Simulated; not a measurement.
Consider the ligand exchange at a Ga–N bond: `[GaH2][N]1BC1` + `[CH3][Al]([OH])[SeH]` → `[CH3][Al]([OH])[Se][GaH2]` + `B1CN1`.

Calculated with an electronic-structure code (gas phase, PBE0-D4/def2-TZVP geometries, no zero-point term in ΔE). CCSD(T)/CBS is the MP2 limit (def2-TZVPP, def2-QZVPP) plus CCSD(T) − MP2 in def2-TZVPP, frozen cores. This one scheme is used for every species. For Ga, Se outer-core shells are correlated without core-valence functions, which leaves a few kJ/mol of doubt a bond. Scalar relativity is left out up to krypton. Each species was taken in one conformer, which may not be the lowest. Close contacts that the SMILES don't draw, and that count in the energies: Ga···O 2.10 Å in `[CH3][Al]([OH])[Se][GaH2]`.

`[GaH2][N]1BC1`:

Cartesian coordinates in Å:
```
Ga 1.396 -0.382 1.124
N -0.117 0.012 0.160
B -1.442 0.304 0.010
C -0.566 0.216 -1.250
H 1.211 -0.464 2.670
H 2.711 -0.596 0.311
H -2.448 0.471 0.612
H -0.561 -0.667 -1.887
H -0.185 1.106 -1.750
```

`[CH3][Al]([OH])[SeH]`:

```xyz
9

C     0.126   -1.482   -0.689
Al   -0.033    0.249    0.163
O    -0.849    0.378    1.643
Se    0.880    2.136   -0.853
H    -0.642   -1.604   -1.459
H     1.095   -1.605   -1.179
H    -0.001   -2.290    0.035
H    -0.983    1.192    2.123
H     0.408    3.026    0.216
```

`[CH3][Al]([OH])[Se][GaH2]`:

```xyz
11

C    -0.356   -0.872    2.152
Al    0.265   -0.417    0.378
O    -0.594    0.785   -0.581
Se    1.914   -0.960   -1.059
Ga    0.629    0.729   -2.292
H    -1.388   -1.237    2.128
H    -0.333    0.000    2.813
H     0.265   -1.650    2.602
H    -1.370    1.321   -0.424
H    -0.316    0.149   -3.399
H     1.284    2.153   -2.319
```

`B1CN1`:

Z-matrix (Å, degrees):
```
C
N 1 1.467
B 1 1.562 2 52.5
H 1 1.090 2 116.6 3 110.6
H 1 1.090 2 116.6 3 -110.6
H 2 1.002 1 135.2 3 180.0
H 3 1.183 1 155.2 2 -180.0
```

```json
{"species": "`[GaH2][N]1BC1`", "CCSD(T)/def2-TZVPP energy (Eh)": "-2043.93448"}
{"species": "`[CH3][Al]([OH])[SeH]`", "CCSD(T)/def2-TZVPP energy (Eh)": "-2758.41196"}
{"species": "`[CH3][Al]([OH])[Se][GaH2]`", "CCSD(T)/def2-TZVPP energy (Eh)": "-4682.52071"}
{"species": "`B1CN1`", "CCSD(T)/def2-TZVPP energy (Eh)": "-119.85731"}
```

Work out ΔE.

ΔE = (-4682.52071) + (-119.85731) − (-2043.93448) − (-2758.41196) = -0.03158 Eh = -82.9 kJ/mol. CCSD(T)/CBS gives -84.5 kJ/mol.

Largest T1 diagnostic among the species: 0.014.

From BLYP to BHLYP (50 % exact exchange), in def2-TZVPP and without D4, ΔE moves by −16.7 kJ/mol. The D4 term adds −5.1 kJ/mol with B3LYP and −2.6 kJ/mol with PBE0; it sums over pairs of atoms, weighted by their polarisabilities, and B3LYP, whose exchange is more repulsive, gets the larger term.

B3LYP here is the variant with VWN-RPA as its local correlation; programs differ in this.

Wall times of runs on species here (7 to 11 atoms): PBE0-D4/def2-TZVPP single point (4 runs), 1.1 to 7 s each on 2 to 4 threads, plus one NVIDIA H100 GPU for one of the runs; MP2/def2-QZVPP single point (3 runs), 9 to 29 s each on 2 to 4 threads, plus one NVIDIA H100 GPU for one of the runs; PBE0-D4/def2-TZVP relaxation (4 runs), 7 to 68 s each on 2 to 4 threads, plus one NVIDIA H100 GPU for one of the runs; CCSD(T)/def2-TZVPP single point (4 runs), 8 s to 2.3 min each on 2 to 4 threads, plus one NVIDIA H100 GPU for one of the runs; PBE0-D4/def2-TZVP vibrational analysis (4 runs), 29 s to 3.2 min each on 2 to 4 threads, plus one NVIDIA H100 GPU for one of the runs; CCSD(T)/def2-QZVPP single point, 8.6 min on 2 threads. They ran on various AMD EPYC, Arm Neoverse and Intel Xeon processors (where recorded). Some hosts and some GPUs were shared, so the times are rough. The program was a development build.
